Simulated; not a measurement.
Reaction (redistribution): `B[Se]C=O` + `C[SiH2][GeH2][OH]` → `[BH2][GeH2][OH]` + `C[SiH2][Se]C=O`

Isolated molecules relaxed with PBE0-D4/def2-TZVP; ΔE leaves out vibrations. CBS: MP2 limit from def2 TZ/QZ plus the TZ coupled-cluster correction, frozen cores. Functionals use def2-TZVPP. B3LYP here is the variant with VWN-RPA as its local correlation; programs differ in this. For Ge, Se outer-core shells are correlated without core-valence functions, which leaves a few kJ/mol of doubt a bond. Scalar relativity is left out up to krypton. Each species was taken in one conformer, which may not be the lowest.

```
        level  ΔE (eV)
     B3LYP-D4     0.56
MP2/CBS(def2)     0.51
```

**Question.** What does CCSD(T)/CBS give? (Estimate.)

**Answer.** Computed: +0.53 eV. The listed levels differ from it by 0.03, -0.02 eV.

Largest T1 diagnostic among the species: 0.016.

From PBE to PBE0 (25 % exact exchange), in def2-TZVPP and without D4, ΔE moves by −0.04 eV. In def2-TZVPP, CCSD(T) changes the Hartree–Fock value by +0.16 eV (the triples alone add +0.03 eV) and MP2 changes it by +0.14 eV.

CCSD(T)/CBS has its own doubt, a few kJ/mol and more with outer-core shells, so smaller differences from it don't rank the levels.

Wall-clock times of runs on species here (7 to 12 atoms): PBE0-D4/def2-TZVPP single point (4 runs), 2.9 to 11 s each; CCSD(T)/def2-TZVPP single point (4 runs), 63 s to 5.9 min each. They ran on 2 to 4 threads of Arm Neoverse V1 or Intel Xeon at 2.5 GHz. The hosts were shared with other jobs. The program was a development build.
